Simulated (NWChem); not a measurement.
System: CH$_{2}$FNOSi; SMILES F[Si@H]1N=CO1

Parts of the log:

```
             Northwest Computational Chemistry Package (NWChem) 7.3.0
             --------------------------------------------------------

                             Geometry "geometry" -> ""
                             -------------------------

 Output coordinates in angstroms (scale by  1.889725989 to convert to a.u.)

  No.       Tag          Charge          X              Y              Z
 ---- ---------------- ---------- -------------- -------------- --------------
    1 F                    9.0000     0.00824300     1.79859400    -0.47225700
    2 Si                  14.0000    -0.05833600     0.45596900     0.40325600
    3 N                    7.0000    -1.10915200    -0.84904000    -0.13918600
    4 C                    6.0000     0.00596000    -1.45881900    -0.32386400
    5 O                    8.0000     1.13035200    -0.71834000    -0.06933200
    6 H                    1.0000    -0.01600300     0.83923700     1.82623300
    7 H                    1.0000     0.16490800    -2.50002800    -0.64480100

 Effective nuclear repulsion energy (a.u.)     230.8832630728

                                 NWChem DFT Module
                                 -----------------

 Summary of "ao basis" -> "ao basis" (spherical)
 ------------------------------------------------------------------------------
       Tag                 Description            Shells   Functions and Types
 ---------------- ------------------------------  ------  ---------------------
 F                          def2-svp                 6       14   3s2p1d
 Si                         def2-svp                 8       18   4s3p1d
 N                          def2-svp                 6       14   3s2p1d
 C                          def2-svp                 6       14   3s2p1d
 O                          def2-svp                 6       14   3s2p1d
 H                          def2-svp                 3        5   2s1p

 in cosmo_initialize ...
 calling solv_data for solv:chcl3

 solvent parameters
 solvname_short: chcl3
 solvname_long:  chloroform
 dielec:        4.7113
 dielecinf:     2.0906
 nonaqueous SMD model solvent descriptors
 dielec:        4.7113
 sola:          0.1500
 solb:          0.0200
 solc:          0.0000
 solg:         38.3900
 solh:          0.7500
 soln:          1.4459

          ---------------
          -cosmo- solvent
          ---------------
 Cosmo: York-Karplus, doi: 10.1021/jp992097l
 dielectric constant -eps-     =   4.71
 screen = (eps-1)/(eps    )    =   0.78774
 surface charge correction     = lagrangian

   van der Waals surface
 --------------------------

 ---------- ATOMIC COORDINATES (A.U.) ------------ VDWR(ANG.) --
     1    0.01557701    3.39884982   -0.89243633     1.730
     2   -0.11023906    0.86165647    0.76204334     2.470
     3   -2.09599336   -1.60445295   -0.26302340     1.890
     4    0.01126277   -2.75676818   -0.61201422     1.850
     5    2.13605555   -1.35746577   -0.13101848     2.024
     6   -0.03024128    1.58592797    3.45107996     1.200
     7    0.31163093   -4.72436788   -1.21849721     1.200
 number of segments per atom =        128
 number of   points per atom =        128
 atom (   nspa,  nppa )
 ----------------------
    1 (     66,     0 )       0
    2 (     72,     0 )       0
    3 (     56,     0 )       0
    4 (     39,     0 )       0
    5 (     61,     0 )       0
    6 (     29,     0 )       0
    7 (     55,     0 )       0
 number of -cosmo- surface points =      378
 molecular surface =    110.127 angstrom**2
 molecular volume  =     98.225 angstrom**3
 -lineq- algorithm             =   0
 -bem- low  level              =   3
 -bem- from -octahedral-
 gaussian surface charge width =   4.50000
 degree of switching           =   1.00000
 switching function tolerance  =   0.00010
 atomic radii =
 --------------
    1  9.000  1.730
    2 14.000  2.470
    3  7.000  1.890
    4  6.000  1.850
    5  8.000  2.024
    6  1.000  1.200
    7  1.000  1.200
 ...... end of -cosmo- initialization ......

 nat:                     7
 ixmem:                  2814
 calling mnsol_interface()
 G(SMD-CDS) energy (kcal/mol)  =     1.036
 SMD-CDS SASA (angstrom**2)    =   121.170

[...]

                                COSMO-SMD solvation results
                                ---------------------------

             internal energy in gas <Psi(g)|H|Psi(g)> =      -558.399044740146
         internal energy in solvent <Psi(s)|H|Psi(s)> =      -558.398362214452
                               delta internal energy  =         0.000682525694 (    0.43 kcal/mol)
   total free energy in solvent <Psi(s)|H+V/2|Psi(s)> =      -558.406310576231
 polarization energy contribution <Psi(s)|V/2|Psi(s)> =        -0.007948361779 (   -4.99 kcal/mol)
    total free energy in solvent including G(SMD-CDS) =      -558.404658908812
                       G(SMD-CDS) energy contribution =         0.001651667419 (    1.04 kcal/mol)
     1 M fixed-concentration free energy of solvation =        -0.005614168666 (   -3.52 kcal/mol)

                       DFT Final Molecular Orbital Analysis
                       ------------------------------------

 Vector   21  Occ=2.000000D+00  E=-3.596039D-01
              MO Center=  9.7D-02, -3.0D-01,  3.4D-01, r^2= 3.3D+00
   Bfn.  Coefficient  Atom+Function         Bfn.  Coefficient  Atom+Function
  ----- ------------  ---------------      ----- ------------  ---------------
    75      0.277885  6 H  s                 65     -0.249384  5 O  py
    80     -0.208627  7 H  s                 37      0.202422  3 N  py
    51      0.201250  4 C  py                76      0.182311  6 H  s
    64      0.179740  5 O  px                24      0.174532  2 Si pz
    68     -0.163208  5 O  py                 6      0.155222  1 F  pz

 Vector   22  Occ=2.000000D+00  E=-2.989920D-01
              MO Center= -1.5D-01, -8.1D-01, -1.7D-01, r^2= 2.0D+00
   Bfn.  Coefficient  Atom+Function         Bfn.  Coefficient  Atom+Function
  ----- ------------  ---------------      ----- ------------  ---------------
    38      0.393154  3 N  pz                66      0.377259  5 O  pz
    69      0.303401  5 O  pz                41     -0.300856  3 N  pz
    52     -0.169318  4 C  pz                36      0.149492  3 N  px
    65     -0.140141  5 O  py                68     -0.118168  5 O  py
    64     -0.113724  5 O  px                39     -0.106207  3 N  px

 Vector   23  Occ=2.000000D+00  E=-2.902078D-01
              MO Center= -6.1D-01, -8.8D-01, -7.1D-02, r^2= 2.0D+00
   Bfn.  Coefficient  Atom+Function         Bfn.  Coefficient  Atom+Function
  ----- ------------  ---------------      ----- ------------  ---------------
    36      0.380571  3 N  px                37      0.286676  3 N  py
    64     -0.287275  5 O  px                39     -0.278108  3 N  px
    67     -0.221950  5 O  px                40     -0.184382  3 N  py
    35      0.163233  3 N  s                 66     -0.156666  5 O  pz
    34      0.154021  3 N  s                 17     -0.132302  2 Si s

 Vector   24  Occ=0.000000D+00  E=-2.715004D-02
              MO Center= -2.0D-01, -9.7D-01, -1.7D-01, r^2= 2.4D+00
   Bfn.  Coefficient  Atom+Function         Bfn.  Coefficient  Atom+Function
  ----- ------------  ---------------      ----- ------------  ---------------
    55      0.575654  4 C  pz                52      0.509563  4 C  pz
    27     -0.391427  2 Si pz                41     -0.335054  3 N  pz
    26      0.295854  2 Si py                38      0.288310  3 N  pz
    76      0.256255  6 H  s                  3     -0.205435  1 F  s
    66     -0.167662  5 O  pz                69     -0.162385  5 O  pz

 Vector   25  Occ=0.000000D+00  E= 1.559082D-02
              MO Center= -3.2D-01,  5.9D-01,  5.3D-01, r^2= 3.0D+00
   Bfn.  Coefficient  Atom+Function         Bfn.  Coefficient  Atom+Function
  ----- ------------  ---------------      ----- ------------  ---------------
    25      0.922146  2 Si px                35      0.585337  3 N  s
    63     -0.442201  5 O  s                 22      0.323396  2 Si px
    18     -0.232526  2 Si s                 26     -0.232125  2 Si py
    53      0.229036  4 C  px                76      0.205221  6 H  s
    49     -0.202397  4 C  s                  4      0.194390  1 F  px

 Vector   26  Occ=0.000000D+00  E= 4.607382D-02
              MO Center=  2.6D-01,  6.5D-01,  4.7D-01, r^2= 3.9D+00
   Bfn.  Coefficient  Atom+Function         Bfn.  Coefficient  Atom+Function
  ----- ------------  ---------------      ----- ------------  ---------------
    18      1.149487  2 Si s                 76     -0.919760  6 H  s
    26      0.611730  2 Si py                 3     -0.468674  1 F  s
    81     -0.405210  7 H  s                 17      0.334596  2 Si s
    49      0.336034  4 C  s                 25      0.299539  2 Si px
    63     -0.259878  5 O  s                 16      0.237242  2 Si s

     Multipole analysis of the density
     ---------------------------------

     L   x y z        total         alpha         beta         nuclear
     -   - - -        -----         -----         ----         -------
     0   0 0 0     -0.000000    -23.000000    -23.000000     46.000000

     1   1 0 0      0.342328     -0.509988     -0.509988      1.362303
     1   0 1 0     -0.185921     -0.534407     -0.534407      0.882893
     1   0 0 1      0.494284      1.093209      1.093209     -1.692134

     2   2 0 0    -29.392147    -48.458721    -48.458721     67.525294
     2   1 1 0     -1.385392      0.415490      0.415490     -2.216371
     2   1 0 1     -0.413286     -0.103398     -0.103398     -0.206490
     2   0 2 0    -23.733563   -120.646273   -120.646273    217.558983
     2   0 1 1      2.035721     -2.793703     -2.793703      7.623127
     2   0 0 2    -24.158717    -27.860147    -27.860147     31.561577
```

Level: B3LYP/def2-SVP, SMD on the gas-phase geometry. Geometry: optimised at PBE0/def2-SVP. B3LYP is NWChem's, with the RPA form of VWN correlation. Solvent: chloroform.

Which NWChem input produces such a log?

One answer among several that fit: the input that was run:
```
start job
memory heap 200 mb stack 900 mb global 1100 mb
geometry units angstroms noautosym nocenter noautoz
  F      0.008243     1.798594    -0.472257
  Si    -0.058336     0.455969     0.403256
  N     -1.109152    -0.849040    -0.139186
  C      0.005960    -1.458819    -0.323864
  O      1.130352    -0.718340    -0.069332
  H     -0.016003     0.839237     1.826233
  H      0.164908    -2.500028    -0.644801
end
basis spherical
  F library def2-svp
  Si library def2-svp
  N library def2-svp
  C library def2-svp
  O library def2-svp
  H library def2-svp
end
dft
  xc b3lyp
  iterations 150
end
cosmo
  do_cosmo_smd true
  solvent chcl3
end
task dft energy
```
